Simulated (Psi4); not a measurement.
HS2, quartet, at a GFN2-xTB geometry of the parent state (a higher spin typed on purpose: HS2 is a radical with a doublet ground state, so the quartet is an excited state).

The Psi4 input:
```
memory 2 GB

molecule mol {
0 4
  S     0.948766   -0.464055   -0.020366
  S    -0.842986    0.498437    0.018662
  H    -1.692474   -0.550123    0.027260
}

set basis 6-31g
set reference uhf

energy('mp2')
print_variables()
```

**Question.** What is the computed SCF-reference <S^2> (MP2/6-31G (Psi4 1.11))?

**Answer.** 3.766

**Question.** Estimate the nuclear repulsion energy that MP2/6-31G returns for this input.

**Answer.** 76.0707 Eh

**Question.** Estimate the number of basis functions that MP2/6-31G returns for this input.

**Answer.** 28

**Question.** Predict the total energy from MP2/6-31G.

**Answer.** -795.472578 Ha

**Question.** Give the MP2 correlation energy at the level MP2/6-31G.

**Answer.** -0.0857 Eh

These values belong to the state on which the SCF converged, which isn't shown to be the lowest.
